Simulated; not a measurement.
Fr59+, 28 electrons, occupied as [Ar] 3d10.

All-electron calculation, scalar-relativistic Kohn-Sham, SCAN, spin-polarised, spherical densities, finite nucleus; meta-GGA in the generalised Kohn-Sham scheme; Fermi nuclear charge, rms radius 5.6951 fm. Program: a radial shooting solver on a logarithmic mesh with Libxc functionals.

Energy parts (eV):
| part | energy |
|---|---|
| total | -580332.08 |
| kinetic | 677601.14 |
| electron-nucleus | -1341634.02 |
| Hartree | 91689.43 |
| exchange-correlation | -7988.63 |

Orbitals (lengths in bohr, moments of r in powers of bohr):
| orbital | occ. | eigenvalue (eV) | <r> |
|---|---|---|---|
| 1s | 2 | -105022.3 | 0.01480 |
| 2s | 2 | -22106.51 | 0.06204 |
| 2p | 6 | -19239.78 | 0.05700 |
| 3s | 2 | -7923.384 | 0.1571 |
| 3p | 6 | -7100.982 | 0.1590 |
| 3d | 10 | -6361.165 | 0.1434 |

The highest occupied level is 3d at -6361.2 eV. For comparison, the ionisation energy in NIST's Atomic Spectra Database is 6365 eV (theoretical). In exact Kohn-Sham theory the highest level is minus the ionisation energy, but local and semilocal functionals leave it too shallow, through self-interaction and a potential that decays too fast; potentials with the right tail come closer. The density falls to 0.001 e/bohr^3 at r = 0.54 bohr. Summed over all electrons, <r^2> = 0.5042 bohr^2, which gives a Langevin (diamagnetic) susceptibility term of -0.399 x 10^-6 cm^3/mol. The electron density at the nucleus is 4.424e+06 e/bohr^3 (large components only).

Beside tabulated values, note that scalar-relativistic runs lack spin-orbit coupling.

The calculation behind this took 0.13 s of wall time on one thread (processor not recorded).
